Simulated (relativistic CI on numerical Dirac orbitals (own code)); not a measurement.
**Inner-shell lines of As¹⁸⁺**

Calculated at this level of theory: Dirac-Coulomb-Breit CI, KLI orbitals optimised for each configuration, QED by a radiative potential, valence Slater integrals scaled by 0.9 (own radial code, finite nucleus).

CI space (outside the closed core 1s2 2p6): 2s2 3s2 3p3, 2s 3s2 3p4, 2s 3s2 3p3 4p, 2s 3s 3p4 4p, 2s2 3s 3p4, 2s 3s 3p5. Levels of other configurations are missing.

The table holds the strongest lines. The upper levels have an inner-shell vacancy. Auger decay, open to those above the ionisation limit, is not computed, and radiative decays to configurations outside the model are missing too. Absolute energies can be off by a few tenths of a per cent, so close lines can change order. LS names give the leading component, which can be well under half, for lower levels too. Brackets number the levels in order of energy.

```tsv
E (eV)	Upper	Lower	A (s⁻¹)	gA (s⁻¹)
1511.24	2s 3s2 3p4 2P_1/2 [18]	2s2 3s2 3p3 2P°_3/2 [5]	8.64e+12	1.73e+13
1513.00	2s 3s2 3p4 2D_5/2 [19]	2s2 3s2 3p3 2P°_3/2 [5]	6.08e+12	3.65e+13
1513.67	2s 3s2 3p4 2P_3/2 [15]	2s2 3s2 3p3 2D°_5/2 [3]	7.30e+12	2.92e+13
1513.68	2s 3s2 3p4 2D_3/2 [20]	2s2 3s2 3p3 2P°_3/2 [5]	3.54e+12	1.42e+13
1515.84	2s 3s2 3p4 2P_1/2 [18]	2s2 3s2 3p3 2P°_1/2 [4]	1.28e+13	2.55e+13
1516.16	2s 3s2 3p4 2P_3/2 [15]	2s2 3s2 3p3 2D°_3/2 [2]	5.86e+12	2.34e+13
1516.35	2s 3s 3p5 2P°_3/2 [25]	2s2 3s 3p4 2D_5/2 [10]	1.92e+13	7.67e+13
1518.28	2s 3s2 3p4 2D_3/2 [20]	2s2 3s2 3p3 2P°_1/2 [4]	5.92e+12	2.37e+13
1518.58	2s 3s2 3p4 4P_3/2 [17]	2s2 3s2 3p3 2D°_5/2 [3]	6.13e+12	2.45e+13
1519.05	2s 3s 3p5 2P°_3/2 [27]	2s2 3s 3p4 2P_3/2 [12]	1.22e+13	4.89e+13
1519.92	2s 3s 3p5 4P°_5/2 [22]	2s2 3s 3p4 4P_3/2 [7]	5.73e+12	3.44e+13
1520.16	2s 3s 3p5 2P°_1/2 [26]	2s2 3s 3p4 2D_3/2 [9]	2.64e+13	5.27e+13
1520.94	2s 3s2 3p4 4P_5/2 [14]	2s2 3s2 3p3 4S°_3/2 [1]	8.10e+12	4.86e+13
1521.07	2s 3s2 3p4 4P_3/2 [17]	2s2 3s2 3p3 2D°_3/2 [2]	1.07e+13	4.28e+13
1522.90	2s 3s2 3p4 2D_5/2 [19]	2s2 3s2 3p3 2D°_5/2 [3]	1.20e+13	7.17e+13
1523.58	2s 3s2 3p4 2D_3/2 [20]	2s2 3s2 3p3 2D°_5/2 [3]	1.04e+13	4.15e+13
1523.63	2s 3s2 3p4 2P_1/2 [18]	2s2 3s2 3p3 2D°_3/2 [2]	1.43e+13	2.85e+13
1523.65	2s 3s2 3p4 2P_3/2 [15]	2s2 3s2 3p3 4S°_3/2 [1]	1.04e+13	4.14e+13
1524.23	2s 3s2 3p4 2S_1/2 [21]	2s2 3s2 3p3 2P°_3/2 [5]	1.90e+13	3.81e+13
1524.45	2s 3s 3p5 4P°_5/2 [22]	2s2 3s 3p4 4P_5/2 [6]	1.26e+13	7.58e+13
1526.35	2s 3s2 3p4 4P_1/2 [16]	2s2 3s2 3p3 4S°_3/2 [1]	9.31e+12	1.86e+13
1527.59	2s 3s 3p5 4P°_3/2 [23]	2s2 3s 3p4 4P_5/2 [6]	8.82e+12	3.53e+13
1873.89	2s 3s 3p4 4p 4D°_7/2 [85]	2s2 3s 3p4 4P_5/2 [6]	2.12e+12	1.70e+13
1876.75	2s 3s 3p4 4p 4P°_5/2 [89]	2s2 3s 3p4 4P_5/2 [6]	5.36e+12	3.22e+13
1877.01	2s 3s 3p4 4p 6D°_7/2 [90]	2s2 3s 3p4 4P_5/2 [6]	2.01e+12	1.61e+13
1877.38	2s 3s 3p4 4p 4S°_3/2 [91]	2s2 3s 3p4 4P_5/2 [6]	4.20e+12	1.68e+13
1879.44	2s 3s2 3p3 4p 4P_3/2 [32]	2s2 3s2 3p3 4S°_3/2 [1]	3.31e+12	1.32e+13
1880.32	2s 3s2 3p3 4p 4P_5/2 [35]	2s2 3s2 3p3 4S°_3/2 [1]	4.14e+12	2.48e+13
1881.04	2s 3s2 3p3 4p 2F_5/2 [48]	2s2 3s2 3p3 2D°_3/2 [2]	4.26e+12	2.56e+13
1881.45	2s 3s2 3p3 4p 2D_5/2 [73]	2s2 3s2 3p3 2P°_3/2 [5]	5.26e+12	3.16e+13
1881.57	2s 3s2 3p3 4p 2D_5/2 [56]	2s2 3s2 3p3 2D°_5/2 [3]	3.85e+12	2.31e+13
1882.03	2s 3s2 3p3 4p 2F_7/2 [57]	2s2 3s2 3p3 2D°_5/2 [3]	3.37e+12	2.70e+13
1882.13	2s 3s2 3p3 4p 2D_3/2 [68]	2s2 3s2 3p3 2P°_1/2 [4]	3.86e+12	1.54e+13
1884.11	2s 3s 3p4 4p 4D°_7/2 [101]	2s2 3s 3p4 4P_5/2 [6]	1.73e+12	1.38e+13
1884.18	2s 3s2 3p3 4p 2P_3/2 [79]	2s2 3s2 3p3 2P°_3/2 [5]	3.59e+12	1.44e+13
```

Timing: the run behind this took 0.27 s of wall time on one thread (processor not recorded).
